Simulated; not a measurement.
The numbers below are computed, except where a source is named.
All-electron atom: U LI in [Kr] 4d6 (the NIST ground configuration).

Level of theory: non-relativistic Kohn-Sham, LDA (Slater exchange, Perdew-Wang correlation), spin-unpolarised, spherical densities, point nucleus; relativity is left out, which matters for an element this heavy (a radial shooting solver on a logarithmic mesh with Libxc functionals).

Energy parts (hartree):
| part | energy |
|---|---|
| total | -23892.4734 |
| kinetic | 23888.3679 |
| electron-nucleus | -52487.6953 |
| Hartree | 5028.0772 |
| exchange-correlation | -321.2232 |

Orbitals (lengths in bohr, moments of r in powers of bohr; <r^-3> diverges for s and p1/2):
orbital  occ.  eigenvalue (hartree)  <r^-3>
1s          2             -3780.623       -
2s          2             -730.9824       -
2p          6             -710.3888   28140
3s          2             -249.2042       -
3p          6             -239.4317    6553
3d         10             -221.3590    1188
4s          2             -117.0023       -
4p          6             -112.5179    2143
4d          6             -104.4761   375.4
5s          0             -67.77125       -
5p          0             -65.55627   932.3

The highest occupied level is 4d at -2842.9 eV. Summed over all electrons, <r^2> = 2.159 bohr^2, which gives a Langevin (diamagnetic) susceptibility term of -1.71 x 10^-6 cm^3/mol. The density falls to 0.001 e/bohr^3 at r = 0.89 bohr. For comparison, the ionisation energy in NIST's Atomic Spectra Database is 2867 eV (theoretical). In exact Kohn-Sham theory the highest level is minus the ionisation energy; the functional's error, spin-orbit coupling or QED terms that a run lacks, the filling of open shells and the uncertainty of a tabulated value can all part the two. Virial ratio -V/T = 2.00017.

Beside tabulated values, note that spin-unpolarised runs miss the spin-polarisation part of the exchange energy of open shells.

Time and hardware: the run behind this took 0.09 s on one thread (processor not recorded).
